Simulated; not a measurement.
Reactions of C₂H₂F₂Si (`F[Si]1(F)C=C1`).

Program: an electronic-structure code. Geometries: PBE0-D4/def2-TZVP. ΔE: electronic, gas phase. CBS: MP2 limit from def2 TZ/QZ plus the TZ coupled-cluster correction, frozen cores. This one scheme is used for every species, atoms too. DFT in def2-TZVPP. B3LYP here is the variant with VWN-RPA as its local correlation; programs differ in this. Open shells (•) are unrestricted, without spin–orbit coupling. Spin–orbit coupling would lower the free atoms: a little for C, F, Si.

| reaction | CCSD(T)/CBS(def2) (eV) |
| --- | --- |
| `F[Si]1(F)C=C1` + `[SiH3][SiH]1CS1` → `F[SiH]1C=C1` + `F[Si]1([SiH3])CS1` | 0.05 |
| `F[Si]1(F)C=C1` + H₂ → `F[SiH]1C=C1` + H–F | 1.17 |
| `F[Si]1(F)C=C1` → `FC1=C(F)[SiH2]1` | ? |
| `F[Si]1(F)C=C1` → 2 C• + 2 F• + 2 H• + Si• | 31.86 |
| `F[Si]1(F)C=C1` → `C#C[SiH](F)F` | -0.50 |

(1) Fill in the missing values. (An estimate is asked.)

Largest T1 diagnostic: 0.014, for `FC1=C(F)[SiH2]1`.

Answers

(1) The calculation gave: `F[Si]1(F)C=C1` → `FC1=C(F)[SiH2]1`: +4.81 eV.

Wall times of runs on species here: PBE0-D4/def2-TZVP vibrational analysis (8 runs), 0.15 s to 6.1 min each. They ran on 2 to 4 threads of various AMD EPYC, Arm Neoverse and Intel Xeon processors (where recorded). Some shared hosts; development build.
